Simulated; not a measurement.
# Counterpoise correction, worked out

The pair of Li⁺ (SMILES [Li+], atom 1) and C4H6 (SMILES C=CC=C, atoms 2–11), both closed shells, in one local arrangement (a lower one may exist), relaxed at PBE0-D4/def2-TZVP:

```csv
atom,x (Å),y (Å),z (Å)
Li1,-1.2164,1.0467,-0.8538
C2,0.9279,-0.3672,-1.5462
C3,0.7134,0.0940,-0.3070
C4,-0.3398,-0.4157,0.5691
C5,-0.7837,0.2433,1.6474
H6,0.3713,-1.2123,-1.9438
H7,1.7033,0.0500,-2.1775
H8,1.3233,0.9115,0.0770
H9,-0.7932,-1.3680,0.2949
H10,-0.3232,1.1712,1.9777
H11,-1.5828,-0.1534,2.2622
```

Program: an electronic-structure code. Basis: def2-TZVPPD. Cores are frozen in the correlated methods. The outer core shell of Li, Na, Mg and K is correlated.

CCSD(T) total energies in eV:

| system | geometry | basis functions | energy |
| --- | --- | --- | --- |
| pair | pair | all | -4435.87559 |
| Li⁺ | as in the pair | all (partner as ghosts) | -197.85100 |
| C4H6 | as in the pair | all (partner as ghosts) | -4236.82819 |
| Li⁺ | as in the pair | its own | -197.84251 |
| C4H6 | as in the pair | its own | -4236.81426 |
| Li⁺ | free (PBE0-D4 minimum) | its own | -197.84251 |
| C4H6 | free (PBE0-D4 minimum) | its own | -4236.83742 |

Work out the interaction energy with and without the counterpoise correction, the superposition error, and the binding energy from the relaxed fragments.

Without correction: -4435.87559 − (-197.84251) − (-4236.81426) = -1.21882 eV.
With correction (each fragment in the whole basis): -4435.87559 − (-197.85100) − (-4236.82819) = -1.19640 eV = -27.59 kcal/mol.
The superposition error is the difference, 0.02242 eV, 2 % of the uncorrected value: each fragment borrows its partner's functions.
Deformation from the free shapes: 0.00000 eV for Li⁺ and 0.02316 eV for C4H6.
Binding energy from relaxed fragments: -1.19640 + 0.00000 + 0.02316 = -1.17324 eV = -27.06 kcal/mol (electronic, without zero-point energy; negative means bound). For comparison, the corrected interaction energy by CCSD(T) at an estimated basis limit (MP2 extrapolated from triple and quadruple zeta, plus CCSD(T) − MP2 in triple zeta) is -1.234 eV; triple zeta with the correction binds less.

The T1 diagnostic stays at or below 0.012. The restricted Hartree–Fock reference is unstable towards an unrestricted one at one or more of these structures.

For scale, one of the runs: CCSD(T)/def2-TZVPPD, 272 basis functions, launched by `dft run in.yaml --threads 4 --pin off --events-out ev --progress --plain --max-ram 9574MiB`. Hardware: 4 CPU threads of an Intel Xeon 6975P-C, shared host. Wall time 32 s; peak host memory 8.1 GiB.
